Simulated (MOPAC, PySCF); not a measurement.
Members of the series B-XY, Y = hydroxy; each row names its spin state. Isolated molecules, 0 K electronic values unless said otherwise. One relaxed conformer stands for each flexible species; it need not be the lowest. Strings in code marks are SMILES.

Quantity: adiabatic spin-state energy, in kcal/mol. HF references are unrestricted for open shells and restricted for singlets. Semi-empirical values (MOPAC) are differences of heats of formation. Levels without diffuse functions put anions too high.

Level 1: frozen-core MP2/6-31G* // B3LYP-D3(BJ)/def2-TZVPD (PySCF)
Level 2: HF/6-31G* // B3LYP-D3(BJ)/def2-TZVPD (PySCF)
Level 3: PM3 // B3LYP-D3(BJ)/def2-TZVPD (MOPAC)
Level 4: PM6 // B3LYP-D3(BJ)/def2-TZVPD (MOPAC)

```tsv
species	level 1	level 2	level 3	level 4
`O[B-]S`: multiplicity 3 minus multiplicity 1	26.4	18.5	29.8	22.6
`[BH-]O`: multiplicity 3 minus multiplicity 1	30.4	18.8	21.2	20.1
`O[B-]O`: multiplicity 3 minus multiplicity 1	69.3	47.3	80.0	40.5
`C=C[B-]O`: multiplicity 3 minus multiplicity 1	0.99	-16.8	11.3	7.37
`N[B-]O`: multiplicity 3 minus multiplicity 1	73.0	55.3	57.9	44.5
```
